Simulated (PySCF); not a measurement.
**Gas-phase XPS of `C#C[SiH2]SC`, computed**

Species: C3H6SSi.
SMILES with atom numbers: `[CH:1]#[C:2][SiH2:3][S:4][CH3:5]`

Level of theory: PySCF 2.14.0, delta-SCF UKS SCAN, pcX-2 on the ionised atom, pcseg-1 elsewhere, spin-free X2C. Each binding energy is the total energy of the core-ionised species, with the hole localised on one atom, minus that of the ground state; both are solved self-consistently, so orbital relaxation is included.

**Question.** Give the core binding energies atom by atom.

**Answer.** 
| atom(s) | bonded to | level | binding energy (eV) | 2p1/2 (eV) | above the level's lowest (eV) | count |
| --- | --- | --- | --- | --- | --- | --- |
| Si3 | S, C and 2 H | Si 2p3/2 | 107.33 | 107.95 | 0.00 | 1 |
| C2 | C (triple bond) and Si | C 1s | 290.39 | – | 0.00 | 1 |
| C1 | C (triple bond) and H | C 1s | 290.62 | – | +0.23 | 1 |
| C5 | S and 3 H | C 1s | 291.42 | – | +1.03 | 1 |
| Si3 | S, C and 2 H | Si 1s | 1847.23 | – | 0.00 | 1 |
| S4 | C and Si | S 1s | 2476.69 | – | 0.00 | 1 |

The listed C 1s values span 1.03 eV, from C2 (bonded to C (triple bond) and Si) to C5 (bonded to S and 3 H). Summing the Pauling electronegativity differences to the bonded atoms, each weighted by its formal bond order, gives -0.65 for the lowest site and -1.02 for the highest; the largest sum, -0.35, belongs to C1, 0.80 eV below the top. The smallest sum, -1.02, belongs to C5, 1.03 eV above the lowest.

**Question.** Which effective nuclear charge Zeff reproduces each element's mean 1s value in the hydrogen-like formula E = 13.606 eV × Zeff²?

**Answer.** C (Z = 6): mean 290.8 eV, Zeff = 4.62, Z − Zeff = 1.38; Si (Z = 14): mean 1847.2 eV, Zeff = 11.65, Z − Zeff = 2.35; S (Z = 16): mean 2476.7 eV, Zeff = 13.49, Z − Zeff = 2.51. Means run over the listed sites, weighted by atom count.

Not every level is listed. The unrestricted hole states depart most from a pure doublet (⟨S²⟩ = 0.75; over 0.85 named) for C 1s of C1 (0.86) and C 1s of C2 (0.87), which makes these values less certain. Spin–orbit coupling isn't in the SCF: each 2p doublet comes from a relaxed spin-free hole plus a matrix of the shell (mean-field spin–orbit coupling and the ground-state 2p splitting), with 2p3/2 averaged over its two sublevels. 2p1/2 minus 2p3/2 (ligand field included): Si 0.62 eV. Isolated species at its PBE0-D3(BJ)/def2-SVP geometry (one conformer only).

Conformer computed: `[CH:1]#[C:2][SiH2:3][S:4][CH3:5]`: C2–Si3–S4–C5 58°.

The PySCF run behind this (11 atoms in its input) took 49 s of wall time on one thread (processor not recorded).
